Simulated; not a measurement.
Polarisability of neutral uranium, [Rn] 5f3 6d1 7s2, at imaginary frequency. Calculated with a radial shooting solver on a logarithmic mesh with Libxc functionals: scalar-relativistic Kohn-Sham, LB94 model potential, spin-polarised, spherical densities, finite nucleus; open shells are filled with parallel spins first (spin-orbit coupling, left out, can overturn this in heavy ions); Fermi nuclear charge, rms radius 5.8571 fm. Response by self-consistent Sternheimer equations with the Hartree and adiabatic LDA kernel, the relativistic mass of each level held fixed and spin-orbit coupling left out.

w (hartree),alpha1(iw) (bohr^3)
0.00266,114.3
0.0143,113.4
0.0360,108.4
0.0697,95.75
0.118,75.30
0.186,52.95
0.280,34.75
0.413,22.31
0.605,14.31
0.892,9.066
1.35,5.463
2.12,2.996
3.59,1.420
6.94,0.5195
17.5,0.1154

Static values: alpha1 = 114.3 bohr^3 (16.94 angstrom^3; uncoupled 217.7). Recommended static value: 129 bohr^3 (Schwerdtfeger and Nagle, 2023 table).

Run time: the run behind this took 4.4 s on one thread (processor not recorded).
